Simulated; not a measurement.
A nudged elastic band was laid between two geometries of C₂H₆O₂Sn (11 atoms, charge 0, multiplicity 1).

Method: RKS PBE0-D4/def2-SVP.

- movable images: 7
- climbing image: yes
- spring: 5.0 eV/Å²
- optimiser: quadratic models (default)
- start path: through a guess of the saddle point
- force threshold: 0.05 eV/Å
- iteration limit: 60
- end points: relaxed

Initial state:

```xyz
11
Properties=species:S:1:pos:R:3
O 0.579 0.410 1.645
C 0.901 -0.493 0.701
O 1.908 -1.265 1.119
C 0.324 -0.642 -0.509
Sn -1.259 0.563 -1.188
H -0.155 0.961 1.332
H 2.156 -0.973 2.006
H 0.728 -1.440 -1.134
H -1.569 1.668 0.112
H -0.856 1.482 -2.578
H -2.692 -0.328 -1.486
```

Final state:

```xyz
11
Properties=species:S:1:pos:R:3
O 1.299 0.690 1.637
C 1.413 -0.101 0.547
O 2.444 -0.143 -0.059
C 0.170 -0.843 0.154
Sn -1.177 0.430 -1.000
H 0.422 0.598 2.027
H -0.394 -1.220 1.021
H 0.448 -1.686 -0.491
H -1.900 1.548 0.080
H -0.280 1.243 -2.202
H -2.380 -0.571 -1.692
```

Which bonds break or form, and what moves?

Bonds broken: O3–H7. Bonds formed: C4–H7.

Give the energies along the band, and the barrier.

The forces met the threshold. The highest image is number 3 of 0 to 8, 184.4 kJ/mol above the first end and 265.8 kJ/mol above the last; the last end lies 81.4 kJ/mol below the first. The profile has 3 maxima (images 1, 3, 5) with wells between them (images 2, 4): this band takes more than one step, which may be the mechanism or a detour left from its start path. Neighbouring images differ by up to 2.6 eV, so the band resolves the path poorly. A vibrational analysis at the climbing image gives one clearly imaginary mode, 1949i cm⁻¹: a first-order saddle point. The orbitals stay closed-shell, which can raise the energy where a bond breaks towards radicals; this wasn't checked here.

| image | path coordinate (Å) | energy (kJ/mol) | O3–H7 (Å) | C4–H7 (Å) |
| --- | --- | --- | --- | --- |
| 0 | 0.00 | 0.0 | 0.97 | 3.13 |
| 1 | 1.41 | 13.8 | 0.96 | 3.07 |
| 2 | 2.81 | 7.0 | 0.96 | 2.40 |
| 3 | 4.22 | 184.4 | 1.25 | 1.50 |
| 4 | 5.36 | -70.7 | 2.44 | 1.10 |
| 5 | 6.49 | -65.6 | 2.61 | 1.10 |
| 6 | 7.63 | -69.4 | 2.85 | 1.10 |
| 7 | 8.76 | -78.0 | 3.09 | 1.10 |
| 8 | 9.90 | -81.4 | 3.22 | 1.10 |

What is the geometry of the highest image?


```xyz
11
Properties=species:S:1:pos:R:3
O 0.688 0.714 1.823
C 0.957 -0.297 1.036
O 1.628 -1.272 1.493
C 0.515 -0.567 -0.303
Sn -1.248 0.333 -1.070
H 0.220 1.398 1.319
H 1.140 -1.718 0.435
H 1.362 -0.554 -1.004
H -1.465 1.796 -0.157
H -1.091 0.738 -2.726
H -2.643 -0.628 -0.826
```

Run time: 13 min on 2 threads of AMD EPYC 9R14 (Zen 4), with other jobs on the host, peak memory 0.29 GiB.
